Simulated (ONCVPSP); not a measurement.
# PBE ONCV dataset for nickel (Ni), fully relativistic all-electron reference.

nickel (Ni), optimised norm-conserving Vanderbilt (ONCV), made with ONCVPSP 4.0.1 (PBE, fully relativistic). Core [Ne], reference 3s2 3p6 3d8 4s2. Waves: 3s+4s: rc 1.00 bohr, ncon 4, nbas 7, qcut 12.1 1/bohr, 2 projectors; 3p: rc 0.85 bohr, ncon 4, nbas 7, qcut 11.7 1/bohr, 2 projectors, debl 3.4 Ha; 3d: rc 1.55 bohr, ncon 3, nbas 8, qcut 10.2 1/bohr, 2 projectors, debl 2 Ha. Local part: polynomial inside 0.65 bohr (lpopt 5, dvloc0 3 Ha). Core correction: polynomial model core, fcfact 0.3.

Open shells are filled in proportion to 2j + 1.

All-electron outer shells of the reference configuration (PBE, scalar-relativistic, ld1.x):

| shell | level (eV) | outermost node (bohr) | outermost maximum (bohr) |
| --- | --- | --- | --- |
| 2p | -844.68 | – | 0.16 |
| 3s | -111.06 | 0.30 | 0.64 |
| 3p | -71.39 | 0.27 | 0.65 |
| 3d | -8.87 | – | 0.63 |
| 4s | -5.64 | 0.92 | 2.24 |

(1) Estimate the cutoffs (Ha) at which the residual kinetic energy of the hardest occupied pseudo-wave falls to 1 and 0.1 mHa per electron.

(2) What does a ghost test show?

(3) Tests: 3s2 3p6 3d8 4s1; 3s2 3p6 3d8 4s0; 3s2 3p6 3d7 4s0; 3s2 3p6 3d9 4s1. Which has the largest error in its energy relative to the reference configuration, and how large is it?

## Answers

(1) 56 Ha and 111 Ha.

(2) No bound ghost flagged; GHOST(+) flags only above 600 eV.

(3) 3s2 3p6 3d9 4s1, with +39 meV (all-electron minus pseudo) on -1.60 eV.

The ONCVPSP run behind this needed 6.6 s of wall time on one thread (processor not recorded).
